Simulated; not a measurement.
Task: Cf11+, 87 electrons, occupied as [Hg] 5f5 6p2. Calculated with a radial shooting solver on a logarithmic mesh with Libxc functionals: scalar-relativistic Kohn-Sham, LB94 model potential, spin-polarised, spherical densities, finite nucleus; open shells are filled with parallel spins first (spin-orbit coupling, left out, can overturn this in heavy ions); Fermi nuclear charge, rms radius 5.84 fm (estimated from 0.836 A^(1/3) + 0.57 fm). Some entries of the table are withheld. Estimate them.

orbital  occ.  eigenvalue (eV)  <1/r> (bohr^-1)
1s up       1        -136090.6            138.2
1s down     1        -136090.6            138.2
2s up       1        -26265.97            32.62
2s down     1        -26265.90            32.62
2p up       3        -21350.08            26.25
2p down     3        -21349.97            26.25
3s up       1        -6919.267            11.94
3s down     1        -6918.908            11.94
3p up       3        -5574.977            10.18
3p down     3        -5574.546            10.18
3d up       5        -4517.156            9.372
3d down     5        -4516.857            9.372
4s up       1        -1972.514            5.225
4s down     1        -1971.683            5.222
4p up       3        -1535.646            4.518
4p down     3        -1535.090            4.515
4d up       5        -1133.415            4.084
4d down     5        -1132.944            4.082
4f up       7        -721.6319            3.755
4f down     7        -721.0041            3.753
5s up       1        -598.1790            2.435
5s down     1        -597.8294            2.439
5p up       3        -456.6292            2.078
5p down     3        -455.8573            2.083
5d up       5        -318.3537              (1)
5d down     5        -317.2543              (2)
6s up       1        -232.0659            1.151
6s down     1        -230.1778            1.156
6p up       2        -188.8709              (3)
5f up       5        -187.3280            1.363
6p down     0        -186.6795              (4)
5f down     0        -185.8126            1.370

Result: 
(1) 5d up <1/r> (bohr^-1): 1.763
(2) 5d down <1/r> (bohr^-1): 1.768
(3) 6p up <1/r> (bohr^-1): 0.9819
(4) 6p down <1/r> (bohr^-1): 0.9851

The calculation behind this took 0.4 s of wall time on one thread (processor not recorded).
